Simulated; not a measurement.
Relaxation of [N-methylmethanimine]+ (multiplicity 2). Method: PBE0/def2-TZVP, unrestricted as run.

Input:
```yaml
crystal:
  periodic: [false, false, false]
  atoms:
    - { symbol: C, position_ang: [1.001, -0.1865, 0.0877] }
    - { symbol: N, position_ang: [-0.087, 0.6911, 0.2541] }
    - { symbol: C, position_ang: [-1.2911, 0.2982, -0.0501] }
    - { symbol: H, position_ang: [1.7159, 0.3522, -0.5531] }
    - { symbol: H, position_ang: [1.4911, -0.3568, 1.0309] }
    - { symbol: H, position_ang: [0.7472, -1.1132, -0.3884] }
    - { symbol: H, position_ang: [-1.4605, -0.6655, -0.5138] }
    - { symbol: H, position_ang: [-2.1167, 0.9804, 0.1326] }
basis:
  gaussian: { orbitals: def2-TZVP }
hamiltonian:
  xc: pbe0
total_charge: 1
magnetization:
  spin_polarized: true
  initial_magnetization: 1
relax:
  f_tol: 0.004
  max_steps: 150
  escape_saddle: false
```

Output:

```
[...]
these checks for a lower state are left out or cut short: starts, cluster_reference, orbital_swaps, neighbouring_geometries, increment
integrals: 0.03 GiB planned
735 factors; their error is unknown
mean field: 0.43 GiB planned
mean field -3632.62964800 eV, -133.4966772791 hartree, gradient 1.6e-5 eV, S^2 0.761150; 0 other end points of the search recorded, 0 dependent functions left out
the calculation of the forces begins
reference -3632.62967425 eV, -133.4966782440 hartree; 12, 11 occupied and 111, 112 virtual orbitals, 735 factors
relax step   3: F+E_penalty+E_count = -3632.62964800 eV  Δ(F+E_penalty+E_count) = -1.973e-1 eV  max|allowed force component| = 8.913e-1 eV/Å  Δτ_max = 0.1999 Å  (42 SCF iters, accepted)
these checks for a lower state are left out or cut short: starts, cluster_reference, orbital_swaps, neighbouring_geometries, increment
integrals: 0.03 GiB planned
735 factors; their error is unknown
mean field: 0.43 GiB planned
mean field -3632.65243653 eV, -133.4975147421 hartree, gradient 2.2e-5 eV, S^2 0.762673; 0 other end points of the search recorded, 0 dependent functions left out
the calculation of the forces begins
reference -3632.65246291 eV, -133.4975157116 hartree; 12, 11 occupied and 111, 112 virtual orbitals, 735 factors
relax step   4: F+E_penalty+E_count = -3632.65243653 eV  Δ(F+E_penalty+E_count) = -2.279e-2 eV  max|allowed force component| = 1.254e0 eV/Å  Δτ_max = 0.1999 Å  (41 SCF iters, accepted)
these checks for a lower state are left out or cut short: starts, cluster_reference, orbital_swaps, neighbouring_geometries, increment
integrals: 0.03 GiB planned
735 factors; their error is unknown
mean field: 0.43 GiB planned
mean field evaluation 64: about -3632.6772 eV, gradient 2.5e-5 eV
mean field -3632.67720324 eV, -133.4984249019 hartree, gradient 2.5e-5 eV, S^2 0.761171; 0 other end points of the search recorded, 0 dependent functions left out
the calculation of the forces begins
reference -3632.67722959 eV, -133.4984258703 hartree; 12, 11 occupied and 111, 112 virtual orbitals, 735 factors
relax step   5: F+E_penalty+E_count = -3632.67720324 eV  Δ(F+E_penalty+E_count) = -2.477e-2 eV  max|allowed force component| = 3.086e-1 eV/Å  Δτ_max = 0.1093 Å  (38 SCF iters, accepted)
these checks for a lower state are left out or cut short: starts, cluster_reference, orbital_swaps, neighbouring_geometries, increment
integrals: 0.03 GiB planned
735 factors; their error is unknown
mean field: 0.43 GiB planned
mean field -3632.67729798 eV, -133.4984283836 hartree, gradient 2.4e-5 eV, S^2 0.761182; 0 other end points of the search recorded, 0 dependent functions left out
the calculation of the forces begins
reference -3632.67732432 eV, -133.4984293516 hartree; 12, 11 occupied and 111, 112 virtual orbitals, 735 factors
relax step   6: F+E_penalty+E_count = -3632.67729798 eV  Δ(F+E_penalty+E_count) = -9.474e-5 eV  max|allowed force component| = 2.047e-1 eV/Å  Δτ_max = 0.0215 Å  (37 SCF iters, accepted)
these checks for a lower state are left out or cut short: starts, cluster_reference, orbital_swaps, neighbouring_geometries, increment
integrals: 0.03 GiB planned
735 factors; their error is unknown
mean field: 0.43 GiB planned
mean field -3632.68016177 eV, -133.4985336261 hartree, gradient 2.4e-5 eV, S^2 0.761273; 0 other end points of the search recorded, 0 dependent functions left out
the calculation of the forces begins
reference -3632.68018811 eV, -133.4985345941 hartree; 12, 11 occupied and 111, 112 virtual orbitals, 735 factors
relax step   7: F+E_penalty+E_count = -3632.68016177 eV  Δ(F+E_penalty+E_count) = -2.864e-3 eV  max|allowed force component| = 1.442e-1 eV/Å  Δτ_max = 0.0327 Å  (37 SCF iters, accepted)
these checks for a lower state are left out or cut short: starts, cluster_reference, orbital_swaps, neighbouring_geometries, increment
integrals: 0.03 GiB planned
735 factors; their error is unknown
mean field: 0.44 GiB planned
mean field -3632.68030991 eV, -133.4985390699 hartree, gradient 1.9e-5 eV, S^2 0.761327; 0 other end points of the search recorded, 0 dependent functions left out
the calculation of the forces begins
reference -3632.68033626 eV, -133.4985400385 hartree; 12, 11 occupied and 111, 112 virtual orbitals, 735 factors
relax step   8: F+E_penalty+E_count = -3632.68030991 eV  Δ(F+E_penalty+E_count) = -1.481e-4 eV  max|allowed force component| = 9.049e-2 eV/Å  Δτ_max = 0.0085 Å  (38 SCF iters, accepted)
these checks for a lower state are left out or cut short: starts, cluster_reference, orbital_swaps, neighbouring_geometries, increment
integrals: 0.03 GiB planned
735 factors; their error is unknown
mean field: 0.44 GiB planned
mean field -3632.67951758 eV, -133.4985099524 hartree, gradient 2.5e-5 eV, S^2 0.761451; 0 other end points of the search recorded, 0 dependent functions left out
the calculation of the forces begins
reference -3632.67954392 eV, -133.4985109205 hartree; 12, 11 occupied and 111, 112 virtual orbitals, 735 factors
relax step   9: F+E_penalty+E_count = -3632.67951758 eV  Δ(F+E_penalty+E_count) = +7.923e-4 eV  max|allowed force component| = 2.528e-1 eV/Å  Δτ_max = 0.0213 Å  (36 SCF iters, rejected (line search))
these checks for a lower state are left out or cut short: starts, cluster_reference, orbital_swaps, neighbouring_geometries, increment
integrals: 0.03 GiB planned
735 factors; their error is unknown
mean field: 0.44 GiB planned
mean field evaluation 96: about -3632.6810 eV, gradient 1.6e-4 eV
mean field -3632.68098215 eV, -133.4985637744 hartree, gradient 1.9e-5 eV, S^2 0.761347; 0 other end points of the search recorded, 0 dependent functions left out
the calculation of the forces begins
reference -3632.68100850 eV, -133.4985647428 hartree; 12, 11 occupied and 111, 112 virtual orbitals, 735 factors
relax step  10: F+E_penalty+E_count = -3632.68098215 eV  Δ(F+E_penalty+E_count) = -6.722e-4 eV  max|allowed force component| = 1.423e-2 eV/Å  Δτ_max = 0.0097 Å  (38 SCF iters, accepted)
these checks for a lower state are left out or cut short: starts, cluster_reference, orbital_swaps, neighbouring_geometries, increment
integrals: 0.03 GiB planned
735 factors; their error is unknown
mean field: 0.44 GiB planned
mean field -3632.68100318 eV, -133.4985645471 hartree, gradient 1.8e-5 eV, S^2 0.761339; 0 other end points of the search recorded, 0 dependent functions left out
the calculation of the forces begins
reference -3632.68102953 eV, -133.4985655155 hartree; 12, 11 occupied and 111, 112 virtual orbitals, 735 factors
relax step  11: F+E_penalty+E_count = -3632.68100318 eV  Δ(F+E_penalty+E_count) = -2.103e-5 eV  max|allowed force component| = 7.837e-3 eV/Å  Δτ_max = 0.0049 Å  (38 SCF iters, accepted)
these checks for a lower state are left out or cut short: starts, cluster_reference, orbital_swaps, neighbouring_geometries, increment
integrals: 0.03 GiB planned
735 factors; their error is unknown
mean field: 0.43 GiB planned
mean field -3632.68100781 eV, -133.4985647173 hartree, gradient 1.8e-5 eV, S^2 0.761343; 0 other end points of the search recorded, 0 dependent functions left out
the calculation of the forces begins
reference -3632.68103416 eV, -133.4985656858 hartree; 12, 11 occupied and 111, 112 virtual orbitals, 735 factors
relax step  12: F+E_penalty+E_count = -3632.68100781 eV  Δ(F+E_penalty+E_count) = -4.632e-6 eV  max|allowed force component| = 2.392e-3 eV/Å  Δτ_max = 0.0027 Å  (28 SCF iters, accepted)
integrals: 0.03 GiB planned
735 factors; their error is unknown
mean field: 0.43 GiB planned
mean field evaluation 128: about -3632.6810 eV, gradient 4.5e-3 eV
mean field -3632.68100781 eV, -133.4985647173 hartree, gradient 2.3e-5 eV, S^2 0.761343; 1 other end points of the search recorded, 0 dependent functions left out
the calculation of the forces begins
reference -3632.68103416 eV, -133.4985656858 hartree; 12, 11 occupied and 111, 112 virtual orbitals, 735 factors
Total energy: -3632.68103416 eV, -133.4985656858 hartree
Atom 0 at     1.124241    -0.184922     0.082727 Å, force     0.002213     0.001321    -0.000252 eV/Å
Atom 1 at    -0.184891     0.304054     0.108908 Å, force    -0.002392     0.000067     0.000066 eV/Å
Atom 2 at    -1.399920     0.288940    -0.076520 Å, force     0.002233    -0.000887     0.000413 eV/Å
Atom 3 at     1.748119     0.476491    -0.524000 Å, force    -0.000516    -0.000397    -0.000203 eV/Å
Atom 4 at     1.505989    -0.259767     1.104161 Å, force    -0.000866    -0.000207    -0.000050 eV/Å
Atom 5 at     1.106400    -1.189147    -0.374620 Å, force    -0.000338    -0.000513     0.000228 eV/Å
Atom 6 at    -1.886398    -0.584034    -0.537917 Å, force    -0.000209    -0.000254    -0.000623 eV/Å
Atom 7 at    -2.013640     1.148286     0.217161 Å, force    -0.000127     0.000871     0.000421 eV/Å
Dipole moment:    -0.196559    -0.063227    -0.057363 e Å
```

Vibrations at the relaxed geometry, end of the output:

```
Total energy: -3632.68103414 eV, -133.4985656849 hartree
Atom 0 at     1.124241    -0.184922     0.082727 Å, force     0.002181     0.001323    -0.000252 eV/Å
Atom 1 at    -0.184891     0.304054     0.108908 Å, force    -0.002337     0.000084     0.000076 eV/Å
Atom 2 at    -1.399920     0.288940    -0.076520 Å, force     0.002207    -0.000897     0.000397 eV/Å
Atom 3 at     1.748119     0.476491    -0.524000 Å, force    -0.000514    -0.000399    -0.000204 eV/Å
Atom 4 at     1.505989    -0.259767     1.104161 Å, force    -0.000867    -0.000208    -0.000048 eV/Å
Atom 5 at     1.106399    -1.189147    -0.374620 Å, force    -0.000325    -0.000520     0.000224 eV/Å
Atom 6 at    -1.886398    -0.584035    -0.537917 Å, force    -0.000216    -0.000253    -0.000622 eV/Å
Atom 7 at    -2.013640     1.148286     0.217161 Å, force    -0.000130     0.000871     0.000428 eV/Å
Dipole moment:    -0.196558    -0.063227    -0.057363 e Å
Vibrations: 142.75 233.20 358.77 911.35 970.06 1037.63 1101.99 1115.00 1376.37 1387.98 1392.63 1441.18 1857.81 2967.31 2996.30 3094.27 3108.75 3146.01 cm⁻¹, zero-point energy 1.775414 eV
```

Outcome: the intended bonds are there, in a shape that is bent, 157°; minimum. No other multiplicity that converged ends lower. <S²> = 0.76. Bonds are judged by distance (1.2 times the sum of covalent radii, 1.32 for bridging hydrogen, 1.5 where pieces are held stiffly; atoms across a flat four-ring of two O, N, S or halogen bridges, and doubly bridged s-block atoms, are not joined).
